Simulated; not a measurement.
All-electron atom: Zn2+ in [Ar] 3d10. Method: scalar-relativistic Kohn-Sham, LDA (Slater exchange, VWN5 correlation), spin-unpolarised, spherical densities, finite nucleus; Fermi nuclear charge, rms radius 3.9283 fm; computed with a radial shooting solver on a logarithmic mesh with Libxc functionals.

Normalised radial functions P(r) = r R(r), r in bohr:

```
   r/bohr * 2p (the largest magnitude, 2.16, reaches the edge; | marks zero)
  0.00168 *
 0.002205 *
 0.002894 *
 0.003799 *
 0.004987 |*
 0.006545 |*
 0.008591 |*
  0.01128 | *
   0.0148 |   *
  0.01943 |     *
   0.0255 |        *
  0.03347 |             *
  0.04394 |                    *
  0.05767 |                            *
   0.0757 |                                      *
  0.09936 |                                               *
   0.1294 |                                                     *
   0.1698 |                                                      *
   0.2229 |                                               *
   0.2926 |                                  *
    0.384 |                   *
   0.5041 |        *
   0.6617 |  *
   0.8685 *
     1.14 *
    1.496 *
    1.964 *
    2.578 *
    3.384 *
    4.441 *
     5.83 *
    7.652 *
```

2p: eigenvalue -1024.1 eV, 0 radial nodes, <r> = 0.198 bohr, 90 % of the charge inside 0.324 bohr.

Time and hardware: the run behind this took 0.11 s of wall time on one thread (processor not recorded).
